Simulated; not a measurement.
All-electron atom: I3+ in [Kr] 4d10 5s2 5p2. Calculated with a radial shooting solver on a logarithmic mesh with Libxc functionals: Dirac Kohn-Sham, exchange-only LDA, spin-unpolarised, spherical densities, finite nucleus; open shells are shared between the two j in proportion to 2j + 1; Fermi nuclear charge, rms radius 4.75 fm.

Unscreened Slater integrals over Kohn-Sham orbitals (eV). Large and small components are both included. Empty in this configuration: 6s1/2.

| integral | value |
|---|---|
| F0(5p3/2,5p3/2) | 11.418 |
| F2(5p3/2,5p3/2) | 6.2073 |
| F0(5p3/2,5p1/2) | 11.609 |
| G2(5p3/2,5p1/2) | 6.2820 |
| F0(5p3/2,5s1/2) | 12.241 |
| G1(5p3/2,5s1/2) | 8.1134 |
| F0(5p3/2,4d5/2) | 14.194 |
| F2(5p3/2,4d5/2) | 4.0845 |
| G1(5p3/2,4d5/2) | 1.2891 |
| G3(5p3/2,4d5/2) | 1.2099 |
| F0(5p3/2,6s1/2) | 7.4164 |
| G1(5p3/2,6s1/2) | 0.81764 |
| F0(5p1/2,5p1/2) | 11.814 |
| F0(5p1/2,5s1/2) | 12.495 |
| G1(5p1/2,5s1/2) | 8.5082 |
| F0(5p1/2,4d5/2) | 14.628 |
| G3(5p1/2,4d5/2) | 1.3497 |
| F0(5p1/2,6s1/2) | 7.4617 |
| G1(5p1/2,6s1/2) | 0.75485 |
| F0(5s1/2,5s1/2) | 13.350 |
| F0(5s1/2,4d5/2) | 16.224 |
| G2(5s1/2,4d5/2) | 2.0943 |
| F0(5s1/2,6s1/2) | 7.6132 |
| G0(5s1/2,6s1/2) | 0.47030 |
| F0(4d5/2,4d5/2) | 26.620 |
| F2(4d5/2,4d5/2) | 13.456 |
| F4(4d5/2,4d5/2) | 8.9247 |
| F0(4d5/2,6s1/2) | 8.1970 |
| G2(4d5/2,6s1/2) | 0.36734 |
| F0(6s1/2,6s1/2) | 6.1739 |

Time and hardware: the run behind this took 0.17 s (wall time) on one thread of Arm Neoverse N1. The host was shared with other jobs.
